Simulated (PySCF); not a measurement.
Magnetic susceptibility: `CC[C@@H](F)C1=C(F)C1`, C$_{6}$H$_{8}$F$_{2}$

Molfile (atoms numbered from 1):
```
C6H8F2
     RDKit          3D

 16 16  0  0  0  0  0  0  0  0999 V2000
   -1.9328    0.4542   -0.3093 C   0  0  0  0  0  0  0  0  0  0  0  0
   -1.2707   -0.8552    0.0974 C   0  0  0  0  0  0  0  0  0  0  0  0
   -0.1052   -0.6227    1.0579 C   0  0  1  0  0  0  0  0  0  0  0  0
    0.3257   -1.8480    1.5535 F   0  0  0  0  0  0  0  0  0  0  0  0
    1.0312    0.0540    0.4087 C   0  0  0  0  0  0  0  0  0  0  0  0
    1.6223    0.5652   -0.6241 C   0  0  0  0  0  0  0  0  0  0  0  0
    1.5796    0.9535   -1.8827 F   0  0  0  0  0  0  0  0  0  0  0  0
    2.4628    0.5644    0.6007 C   0  0  0  0  0  0  0  0  0  0  0  0
   -1.2279    1.0996   -0.8266 H   0  0  0  0  0  0  0  0  0  0  0  0
   -2.3072    0.9842    0.5638 H   0  0  0  0  0  0  0  0  0  0  0  0
   -2.7684    0.2562   -0.9751 H   0  0  0  0  0  0  0  0  0  0  0  0
   -0.8983   -1.3797   -0.7844 H   0  0  0  0  0  0  0  0  0  0  0  0
   -1.9938   -1.5033    0.5964 H   0  0  0  0  0  0  0  0  0  0  0  0
   -0.4281   -0.0532    1.9430 H   0  0  0  0  0  0  0  0  0  0  0  0
    3.2732   -0.1488    0.6935 H   0  0  0  0  0  0  0  0  0  0  0  0
    2.6303    1.4885    1.1435 H   0  0  0  0  0  0  0  0  0  0  0  0
  1  2  1  0
  2  3  1  0
  3  4  1  0
  3  5  1  0
  5  6  2  0
  6  7  1  0
  6  8  1  0
  8  5  1  0
  1  9  1  0
  1 10  1  0
  1 11  1  0
  2 12  1  0
  2 13  1  0
  3 14  1  1
  8 15  1  0
  8 16  1  0
M  END
```

Method used: GIAO BHandHLYP/pcSseg-1 magnetisability, rotational g tensor and spin-rotation constants, non-relativistic, gas phase in PySCF. Geometry: GFN2-xTB.

(1) What are the magnetisability and the molar susceptibility?

(2) Split it along the inertial axes a, b, c into diamagnetic and paramagnetic parts about the centre of mass, with the quadrupole moment.

(3) And the rotational g tensor?

Results:

(1) Isotropic -1181 × 10⁻³⁰ J/T², or -71.1 × 10⁻⁶ cm³/mol; principal values -1317, -1129, -1098 × 10⁻³⁰ J/T², anisotropy 206 × 10⁻³⁰ J/T² (root of half the summed squared differences of the principal values). The susceptibility is in cgs units.

(2) 
| axis | χ (10⁻⁶ cm³/mol) | diamagnetic (10⁻⁶ cm³/mol) | paramagnetic (10⁻⁶ cm³/mol) | summed x² of all electrons (Å²) | quadrupole Θ (D Å) |
| --- | --- | --- | --- | --- | --- |
| a | -67.7 | -582.3 | 514.5 | 167.9 | -0.62 |
| b | -70.7 | -830.9 | 760.2 | 109.3 | -2.04 |
| c | -75.0 | -1175.9 | 1100.9 | 28.0 | +2.67 |

Anisotropies 2χaa − χbb − χcc = +10.2 and 2χbb − χaa − χcc = +1.3 × 10⁻⁶ cm³/mol. Θ is traceless in Buckingham's convention.

(3) 
| axis | rotational constant (GHz) | g | nuclear part | electronic part |
| --- | --- | --- | --- | --- |
| a | 2.4773 | -0.0200 | 0.5788 | -0.5988 |
| b | 1.5469 | -0.0097 | 0.5427 | -0.5524 |
| c | 1.0651 | -0.0060 | 0.5449 | -0.5509 |

Asymmetric top; isotopes 12C, 19F, 1H; no vibrational averaging.

The PySCF run behind this (16 atoms in its input) took 51 s of wall time on one thread of Intel Xeon Platinum 8259CL, with a peak memory of 0.78 GiB. The host was shared, so the time is rough.
